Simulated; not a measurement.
Program: an electronic-structure code. Geometries: PBE0-D4/def2-TZVP. ΔE: electronic, gas phase. CCSD(T)/CBS is the MP2 limit (def2-TZVPP, def2-QZVPP) plus CCSD(T) − MP2 in def2-TZVPP, frozen cores. For Br outer-core shells are correlated without core-valence functions, which leaves a few kJ/mol of doubt a bond. Scalar relativity is left out up to krypton. One conformer a species, not always the lowest.

Consider the redistribution: `O[SiH]1[NH][AlH]1` + `COBBr` → `[NH]1[AlH][SiH2]1` + `COB(O)Br`.

| species | SCS-MP2/def2-TZVPP energy (Eh) |
| --- | --- |
| `O[SiH]1[NH][AlH]1` | -663.26074 |
| `COBBr` | -2713.05831 |
| `[NH]1[AlH][SiH2]1` | -588.07915 |
| `COB(O)Br` | -2788.24745 |

Problem. Work out ΔE.

Solution. ΔE = (-588.07915) + (-2788.24745) − (-663.26074) − (-2713.05831) = -0.00755 Eh = -0.21 eV. CCSD(T)/CBS gives -0.21 eV.

Largest T1 diagnostic among the species: 0.015.

From BLYP to BHLYP (50 % exact exchange), in def2-TZVPP and without D4, ΔE moves by −0.05 eV. Leaving LDA and LC-ωPBE aside and taking each functional with its dispersion term where it has one, the values, not all of them listed here, spread over 0.08 eV, from PBE0-D4 to B2PLYP. LDA lies −0.09 eV from PBE without D4. At CCSD(T), def2-SVP lies −0.37 eV from the extrapolated value and def2-TZVPP −0.03 eV.

Wall-clock times of runs on species here (7 to 9 atoms): CCSD(T)/def2-SVP single point (4 runs), 0.95 to 7.5 s each; PBE0-D4/def2-TZVP vibrational analysis (4 runs), 51 s to 2.1 min each. They ran on 2 to 4 threads of Arm Neoverse V1 or Arm Neoverse V2 (where recorded). Some hosts were shared with other jobs. The program was a development build.
